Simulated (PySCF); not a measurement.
States of one metal complex from SC-NEVPT2 in the d shell, PySCF, above the ground state:

| 2S+1 | degeneracy | energy / cm⁻¹ | f (electric dipole) |
| --- | --- | --- | --- |
| 4 | 1 | 0 | – |
| 4 | 1 | 5077 | 1.9e-09 |
| 4 | 1 | 5082 | 9.4e-09 |
| 4 | 1 | 5108 | 3.6e-09 |
| 4 | 1 | 8736 | 6.9e-05 |
| 4 | 1 | 8772 | 6.9e-05 |
| 4 | 1 | 8806 | 6.9e-05 |
| 2 | 1 | 18757 | – |
| 2 | 1 | 18762 | – |
| 2 | 1 | 19027 | – |
| 2 | 1 | 19036 | – |
| 2 | 1 | 19044 | – |

Question: Which of these complexes, all computed at model or optimised geometries, gave the data?
A. [Cr(CN)5]2- (d3, square pyramidal)
B. [Co(NCS)4]2- (d7, tetrahedral)
C. VBr2 (d3, linear)
D. [TcF6]2- (d3, octahedral)

Answer: B. [Co(NCS)4]2- (d7, tetrahedral) has 4A2-like, then 4T2-like at 5077, 4T2-like at 5082 cm⁻¹ (NEVPT2). The others: [Cr(CN)5]2- (d3, square pyramidal) has 4B1, then 2A1 at 15890, 2B1 at 16187 cm⁻¹ (NEVPT2); VBr2 (d3, linear) has 4Σg-, then 4Πg at 1863, 4Φg at 3459 cm⁻¹ (NEVPT2); [TcF6]2- (d3, octahedral) has 4A2g, then 2Eg at 13407, 2T1g at 13868 cm⁻¹ (NEVPT2).

The d shell alone is too small an active space for [Cr(CN)5]2- (an active orbital has only 0.69 squared overlap with the free ion's shell): its levels, fitted parameters, g values and moments show what this model gives and aren't sound predictions.

The d shell alone is too small an active space for [TcF6]2- (an active orbital has only 0.68 squared overlap with the free ion's shell): its levels, fitted parameters, g values and moments show what this model gives and aren't sound predictions.

On [Co(NCS)4]2-: NEVPT2 lifts 4T2-like from 4147 to 5082 cm⁻¹; on the d shell alone such lifts tend to overshoot.

Run times: 4 timed runs behind this (inputs of 3 to 13 atoms) took 12 to 37 s of wall time each, on one thread of various Arm Neoverse and Intel Xeon processors. The hosts were shared with other jobs, which can slow a run.
